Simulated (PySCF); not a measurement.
## Shifts of the heteroatoms

Mapped SMILES: `[CH2:1]=[N:2][C:3]1=[CH:4][CH2:5][O:6][C:7](=[O:8])[SiH2:9]1`; H(Xn) means a hydrogen on atom n. Ha(C1) is cis to C3; Hb(C1) is trans to C3.

How the numbers were obtained: shielding tensors at PBE0/pcSseg-1 (GIAO), coordinates at the GFN2-xTB level, in PySCF 2.14 (non-relativistic, one computed conformer, in vacuum, rapidly exchanging positions averaged).

Q: What are the ²⁹Si shifts?

A: 
```
atoms                                       environment  σ (ppm)  δ (ppm)
  Si9  silicon bonded to 2 C, 2 H, in a 6-membered ring    429.3    -72.9
```

Shieldings were converted by a linear fit to measured shifts: ²⁹Si: δ = 279.94 − 0.822σ (rms 8.9 ppm, 72 shifts, 25.8 ppm with the 6 outliers that the fit left out vs TMS, solution or neat liquid). A few per cent of atoms miss by over 2 rms, more outside the fitted compound classes.

On a 500 MHz spectrometer ²⁹Si resonates near 99.3 MHz, so 1 ppm is 99.3 Hz.

Q: Where does ¹⁵N resonate?

A: 
```csv
atoms,environment,σ (ppm),δ (ppm)
N2,imine nitrogen,-148.9,-10.9
```

Shieldings were converted by a linear fit to measured shifts: ¹⁵N (scatter 6.3 ppm rms vs CH3NO2, solution or neat liquid). Occasional misses reach two or three times the rms, and more in compound classes unlike the fitted ones.

On a 400 MHz spectrometer ¹⁵N resonates near 40.5 MHz, so 1 ppm is 40.5 Hz.

Q: Predict the ¹⁷O NMR data.

A: 
```csv
atoms,environment,σ (ppm),δ (ppm)
O8,ester carbonyl oxygen,-230.8,477.0
O6,ester alkoxy oxygen,75.9,197.5
```

Shieldings were converted by a linear fit to measured shifts: ¹⁷O: δ = 266.70 − 0.911σ (rms 10.7 ppm, 155 shifts, 12.2 ppm with the 3 outliers that the fit left out vs liquid water, solution or neat liquid). A few per cent of atoms miss by over 2 rms, more outside the fitted compound classes.

On a 300 MHz spectrometer ¹⁷O resonates near 40.7 MHz, so 1 ppm is 40.7 Hz.

Cost: the PBE0/pcSseg-1 NMR shielding run behind this (16 atoms in its input) took 30 s of wall time on one thread of Arm Neoverse V2, with a peak memory of 0.9 GiB. The host was shared with other jobs, which can slow a run.
